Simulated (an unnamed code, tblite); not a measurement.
Complexes of Co with 6 d electrons: E(high spin) − E(low spin) (eV) at several levels, gas phase, relaxed structures; the unnamed code, xTB through tblite. Each state is relaxed at the level in the geometry column; the other columns are single points. xTB has no spin-polarisation term. Singlets are spin-restricted. Names give formal oxidation states. The structures are stationary points that may keep the symmetry of their start. Remarks come from the PBE and PBE0 runs and from stability tests at other levels; not every state was tested.

```tsv
species	state	geometry	GFN1-xTB	GFN2-xTB	PBE-D4/def2-TZVP	r2SCAN-D4/def2-TZVP	PBE0-D4/def2-TZVP	remarks
[Co(H2O)4(acac)]2+ (C5H15CoO6²⁺)	quintet − singlet	r2SCAN-D4/def2-SVP	2.68	2.58	0.35	0.04	-0.44	restricted SCF unstable in HF, spin-contaminated (⟨S²⟩ up to 2.18) (triplet)
trans-[Co(CN)2(NH3)4]+ (C2H12CoN6⁺)	quintet − singlet	r2SCAN-D4/def2-SVP	4.64	3.09	2.58	2.16	1.80	restricted SCF unstable in HF
Co(sacsac)3 (C15H21CoS6)	triplet − singlet	PBE-D4/def2-SVP	1.48	1.00	1.07	1.00	0.83	spin-contaminated (⟨S²⟩ up to 2.13) (triplet)
Co(trop)3 (C21H15CoO6)	quintet − singlet	r2SCAN-D4/def2-SVP	3.40	3.47	0.87	0.60	0.28	restricted SCF unstable in HF
Co(NH2)3 (CoN3H6)	quintet − singlet	PBE0-D4/def2-SVP	2.87	2.71	0.26	-0.38	-0.69	triplet lowest at PBE0, restricted SCF unstable in HF (singlet)
```

The unnamed code was a development build.
